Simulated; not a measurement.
Results of a calculation; reference values are marked as such.
Species: Tl+. Configuration: [Xe] 4f14 5d10 7s2 (not the ground configuration).

Code: a radial shooting solver on a logarithmic mesh with Libxc functionals. Model: scalar-relativistic Kohn-Sham, LDA (Slater exchange, Perdew-Wang correlation), spin-polarised, spherical densities, point nucleus.

Energy parts (eV):
part                       energy
total                  -550586.48
kinetic                 620200.10
electron-nucleus      -1372187.74
Hartree                 211382.76
exchange-correlation     -9981.59

Orbitals (lengths in bohr, moments of r in powers of bohr; <r^-3> diverges for s and p1/2; r(max) is where P^2 peaks):
orbital  occ.  eigenvalue (eV)  <r^-3>   r(max)
1s          2        -85588.84       -  0.01003
2s          2        -15254.70       -  0.05816
2p          6        -13125.93   28130  0.04834
3s          2        -3654.300       -   0.1640
3p          6        -3041.807    6494   0.1639
3d         10        -2406.749   794.9   0.1334
4s          2        -828.6365       -   0.3690
4p          6        -627.8452    1588   0.3891
4d         10        -392.6148   171.2   0.3955
5s          2        -148.9966       -   0.8068
4f         14        -132.1208   34.18   0.3574
5p          6         -93.9534   288.7   0.9035
5d         10         -32.8858   19.11    1.112
6s          0         -24.2737       -    1.961
6p          0         -14.2921   30.69    2.438
7s          2          -7.0651       -    4.866
6d          0          -5.6592   1.171    4.238

The highest occupied level is 7s at -7.065 eV. The configuration is held as typed, so some empty levels lie below it. The density falls to 0.001 e/bohr^3 at r = 5.90 bohr. Summed over all electrons, <r^2> = 97.69 bohr^2, which gives a Langevin (diamagnetic) susceptibility term of -77.4 x 10^-6 cm^3/mol.

Time and hardware: the calculation behind this took 0.34 s on one thread (processor not recorded).
